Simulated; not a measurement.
The strontium ion Sr3+, 35 electrons, occupied as [Ar] 3d10 4s2 4p5.

All-electron calculation, scalar-relativistic Kohn-Sham, Wu-Cohen GGA, spin-polarised, spherical densities, point nucleus; open shells are filled with parallel spins first (spin-orbit coupling, left out, can overturn this in heavy ions). Program: a radial shooting solver on a logarithmic mesh with Libxc functionals.

Energy parts (eV):
| part | energy |
|---|---|
| total | -86443.144 |
| kinetic | 88647.923 |
| electron-nucleus | -207170.051 |
| Hartree | 34896.122 |
| exchange-correlation | -2817.138 |

Orbitals (lengths in bohr, moments of r in powers of bohr; r(max) is where P^2 peaks; r(90%) holds 90 % of the orbital's charge):
orbital,occ.,eigenvalue (eV),r(90%),<1/r>,r(max)
1s up,1,-15965.38,0.0701,38.99,0.02554
1s down,1,-15965.26,0.0701,38.99,0.02554
2s up,1,-2188.159,0.267,8.701,0.1452
2s down,1,-2188.088,0.267,8.701,0.1452
2p up,3,-1948.345,0.245,8.497,0.1160
2p down,3,-1948.235,0.245,8.497,0.1160
3s up,1,-363.8133,0.730,2.917,0.4358
3s down,1,-363.6594,0.730,2.918,0.4358
3p up,3,-286.3924,0.757,2.763,0.4306
3p down,3,-286.2215,0.757,2.764,0.4306
3d up,5,-158.3794,0.807,2.509,0.3762
3d down,5,-158.1887,0.806,2.511,0.3762
4s up,1,-69.5663,1.93,1.015,1.179
4s down,1,-68.5180,1.93,1.016,1.177
4p up,3,-50.6877,2.20,0.8907,1.299
4p down,2,-49.6502,2.21,0.8894,1.299
4d up,0,-24.9109,3.15,0.6310,1.711
4d down,0,-24.1023,3.20,0.6215,1.727
5s up,0,-21.9789,4.44,0.4204,2.921
5s down,0,-21.6463,4.47,0.4163,2.939

The highest occupied level is 4p down at -49.650 eV. The density falls to 0.001 e/bohr^3 at r = 3.15 bohr.

Time and hardware: the run behind this needed 0.2 s of wall time on one thread (processor not recorded).
